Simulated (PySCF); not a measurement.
C2H9BFN, neutral, multiplicity 1. Atoms are numbered in the order given.

```xyz
14

B      0.0988    -0.1444     0.0000
F      1.4789     0.1535     0.0000
C     -0.4004    -0.8215     1.3736
H     -1.4981    -0.9342     1.4381
H      0.0230    -1.8371     1.4578
H     -0.0660    -0.2676     2.2709
C     -0.4004    -0.8215    -1.3736
H      0.0230    -1.8371    -1.4578
H     -1.4981    -0.9342    -1.4381
H     -0.0660    -0.2676    -2.2709
N     -0.5543     1.4269     0.0000
H     -1.5761     1.4226     0.0000
H     -0.2303     1.9324     0.8283
H     -0.2303     1.9324    -0.8283
```
Charge 0, spin multiplicity 1.

Coordinates come from a B3LYP-D3(BJ)/def2-SVP optimisation. The structure was generated by enumeration; whether it is a known compound was not checked.

These are PBE0/pcSseg-1 run with PySCF values and carry that method's errors.

GIAO shieldings, no solvent; atoms alike by connectivity are averaged. δ = σ(ref) − σ: ¹¹B against BF3 (σ = 88.8 ppm); ¹⁹F against CFCl3 (σ = 167.2 ppm); ¹³C against TMS (σ = 186.3 ppm); ¹H against TMS (σ = 31.56 ppm); ¹⁵N against NH3 (σ = 267.4 ppm), references at their B3LYP-D3(BJ)/def2-TZVP geometries, non-relativistic.

**Question.** Estimate the chemical shifts. (An estimate is asked for; the answer gives what the named calculation found.)

**Answer.** 
```json
[
 {"nucleus": "¹¹B", "atoms": "B1", "count": "1", "δ (ppm)": "-7.1"},
 {"nucleus": "¹⁹F", "atoms": "F2", "count": "1", "δ (ppm)": "-196.0"},
 {"nucleus": "¹³C", "atoms": "C3, C7", "count": "2", "δ (ppm)": "8.8"},
 {"nucleus": "¹H", "atoms": "H12, H13, H14", "count": "3", "δ (ppm)": "2.45"},
 {"nucleus": "¹H", "atoms": "H4, H5, H6, H8, H9, H10", "count": "6", "δ (ppm)": "0.10"},
 {"nucleus": "¹⁵N", "atoms": "N11", "count": "1", "δ (ppm)": "66.8"}
]
```
